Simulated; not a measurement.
Species: Hg4+. Configuration: [Kr] 4d10 4f14 5s2 5p5.5 5d8 6d0.5 (fractional occupations, a model configuration). Calculated with a radial shooting solver on a logarithmic mesh with Libxc functionals: non-relativistic Kohn-Sham, B86b exchange with PBE correlation, spin-unpolarised, spherical densities, point nucleus; relativity is left out, which matters for an element this heavy.

Radial electron density D(r) = 4 pi r^2 rho(r):

r (bohr),D(r) (e/bohr)
0.0009991,3.931
0.001365,6.919
0.00185,11.76
0.002527,19.70
0.003425,31.35
0.004679,47.92
0.006393,68.18
0.008664,87.76
0.01184,101.0
0.01617,102.0
0.02191,95.51
0.02994,98.80
0.0409,123.1
0.05543,144.0
0.07573,132.5
0.1026,119.2
0.1402,134.4
0.1915,115.2
0.2596,79.18
0.3546,90.44
0.4845,71.93
0.6566,32.50
0.8971,21.65
1.226,14.98
1.661,5.612
2.269,1.132
3.075,0.2925
4.201,0.1233
5.739,0.02006
7.779,0.0007462

D(r) has 4 maxima, at r = 0.0141, 0.0582, 0.149, 0.378 bohr, and minima at 0.0245, 0.0994, 0.272 bohr, inside which lie 1.93, 11.42, 30.54 electrons.

The run behind this needed 0.11 s (wall time) on one thread (processor not recorded).
